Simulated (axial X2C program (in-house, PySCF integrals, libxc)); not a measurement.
**Density and ELF of AcBr**

Calculated with an axial X2C code built on PySCF integrals. Spin-free means the one-electron spin-free X2C Hamiltonian. Basis: Ac dyall-cv3z [15s17p12d7f3g], Br dyall-cv3z [8s9p6d4f1g] (cores contracted in-house); Gaussian nuclei, density fitting, unrestricted open shells. Masses: Ac 227.028 u, Br 78.918 u.

PBE0, scalar-relativistic, state M_S = 0, Λ = 0 (closed shell); Ac at z = 0, Br at z = 2.784 Å.

The maps cover the half plane through the axis: z from -2.4 to 4.8 Å along the bond, ρ from 0.15 to 2.25 Å away from it.

log10 of the density in e/bohr³:

```
 ρ\z  -2.4  -1.8  -1.2  -0.6   0.0   0.6   1.2   1.8   2.4   3.0   3.6   4.2   4.8
0.15  -2.8  -2.3  -1.2  -0.1   2.1  -0.1  -1.1  -0.9   0.3   1.0  -0.8  -1.7  -2.7
0.45  -2.8  -2.3  -1.4  -0.4   0.5  -0.4  -1.3  -1.1  -0.4  -0.1  -1.0  -1.8  -2.8
0.75  -2.9  -2.4  -1.6  -0.8  -0.4  -0.8  -1.5  -1.3  -0.8  -0.8  -1.2  -2.0  -2.9
1.05  -2.9  -2.5  -1.9  -1.2  -1.0  -1.3  -1.8  -1.6  -1.2  -1.2  -1.6  -2.3  -3.1
1.35  -3.0  -2.6  -2.2  -1.7  -1.5  -1.7  -2.1  -1.9  -1.6  -1.6  -2.0  -2.6  -3.4
1.65  -3.1  -2.7  -2.3  -2.0  -1.9  -2.1  -2.3  -2.3  -2.1  -2.1  -2.4  -2.9  -3.6
1.95  -3.2  -2.8  -2.5  -2.2  -2.2  -2.3  -2.6  -2.6  -2.5  -2.5  -2.8  -3.3  -3.9
2.25  -3.3  -2.9  -2.6  -2.4  -2.4  -2.5  -2.8  -2.9  -2.9  -3.0  -3.2  -3.7  -4.2
```

Electron localisation function (collinear form, no current term, damped to 0 at low density):

```
 ρ\z  -2.4  -1.8  -1.2  -0.6   0.0   0.6   1.2   1.8   2.4   3.0   3.6   4.2   4.8
0.15  0.14  0.08  0.74  0.36  0.61  0.39  0.32  0.78  0.53  0.77  0.68  0.72  0.24
0.45  0.17  0.07  0.62  0.40  0.66  0.41  0.25  0.78  0.18  0.25  0.80  0.69  0.21
0.75  0.25  0.07  0.35  0.65  0.40  0.64  0.15  0.74  0.68  0.58  0.83  0.61  0.16
1.05  0.39  0.11  0.14  0.53  0.65  0.54  0.09  0.63  0.82  0.83  0.78  0.49  0.10
1.35  0.52  0.27  0.13  0.25  0.43  0.26  0.06  0.45  0.74  0.75  0.64  0.33  0.05
1.65  0.59  0.55  0.31  0.26  0.31  0.20  0.07  0.23  0.56  0.58  0.44  0.18  0.02
1.95  0.53  0.76  0.66  0.55  0.49  0.33  0.09  0.10  0.31  0.35  0.23  0.07  0.00
2.25  0.36  0.80  0.86  0.83  0.77  0.54  0.12  0.05  0.11  0.14  0.08  0.01  0.00
```

The state is a single determinant with fixed occupations, the lowest that a limited PBE0 search found.

Run time: the calculation behind this (2 atoms in its input) needed 6.9 s on 2 threads of Arm Neoverse V2. The host was shared, so the time is rough.
